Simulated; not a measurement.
Someone proposes this structure and relaxes it. S4Si2, start arrangement: octahedron, atoms in the order S-S-S-Si-Si-S.

```xyz
6

S      0.0000     0.0000     1.5455
S      1.5392     0.0000     0.0000
S      0.0000     1.5392     0.0000
Si    -1.5392     0.0000     0.0000
Si     0.0000    -1.5392     0.0000
S      0.0000     0.0000    -1.5455
```
Charge 0, spin multiplicity 1.

Describe the outcome of relaxing it with PBE0-D3(BJ)/def2-TZVP, restricted as run.

After 14 energy evaluations the energy has fallen by 848.7 kJ/mol and the atoms rearrange to a network that is three-dimensional, 7 bonds (4 S with 2 neighbours, 2 Si with 3 neighbours), SMILES [S]1=[si]2s[si](s2)=[S]1. Against the start: No longer counted as bonds: S1–S2 (2.18 → 3.50 Å), S1–S3 (2.18 → 3.50 Å), S2–S6 (2.18 → 3.50 Å), S3–S6 (2.18 → 3.50 Å). The doubly S-bridged pair Si4–Si5 (2.18 → 2.48 Å) is not counted as a bond at either the start or the end. The end point (C2v): very flat minimum (lowest mode 16 cm⁻¹; its symmetry is not resolved).

Final geometry:
```xyz
6

S     -0.8687    -0.8698     1.5805
S      1.9393     0.4840    -0.0011
S      0.4840     1.9414     0.0009
Si    -1.2181     0.5341     0.0012
Si     0.5344    -1.2219    -0.0011
S     -0.8709    -0.8678    -1.5803
```

Another start of this set ends 23.36 kJ/mol lower at this level (S=[Si]1S[Si]2=[S][S]12; C1). The multiplicity was held at 1; other spin states were not compared, and one may lie lower. Bonds are judged by distance (1.2 times the sum of covalent radii, 1.32 for bridging hydrogen, 1.5 where pieces are held stiffly; atoms across a flat four-ring of two O, N, S or halogen bridges, and doubly bridged s-block atoms, are not joined).
